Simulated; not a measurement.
Input (PBE0/6-31G*):

Input:
```yaml
crystal:
  periodic: [false, false, false]
  atoms:
    - {symbol: Si, position_ang: [-0.34963388, 0.38407572, 0.81258501]}
    - {symbol: Br, position_ang: [0.92988250, -0.93588430, -0.28865639]}
    - {symbol: Cl, position_ang: [-1.62653020, 1.61052296, -0.07489509]}
basis:
  gaussian:
    orbitals: 6-31G*
hamiltonian:
  xc: {name: PBE0}
total_charge: 1
magnetization: {spin_polarized: true, initial_magnetization: 1}
```

Output:

```
Functional definition: PBE0
integrals: 0.02 GiB planned
661 factors; integrals over basis functions are off by at most 8.4e-4 eV
mean field: 0.43 GiB planned
mean field evaluation 1: about -90411.8763 eV, gradient 1.9e1 eV
mean field evaluation 2: about -90409.2478 eV, gradient 2.9e1 eV
mean field evaluation 4: about -90414.0987 eV, gradient 1.0e0 eV
mean field evaluation 8: about -90414.1161 eV, gradient 2.7e-2 eV
mean field evaluation 16: about -90414.1161 eV, gradient 4.4e-5 eV
mean field -90414.11614980 eV, -3322.6574836162 hartree, gradient 4.4e-5 eV, S^2 0.755300; 0 other end points of the search recorded, 0 dependent functions left out
reference -90414.11617163 eV, -3322.6574844185 hartree; 33, 32 occupied and 40, 41 virtual orbitals, 661 factors
Total energy: -90414.11617163 eV, -3322.6574844185 hartree
```
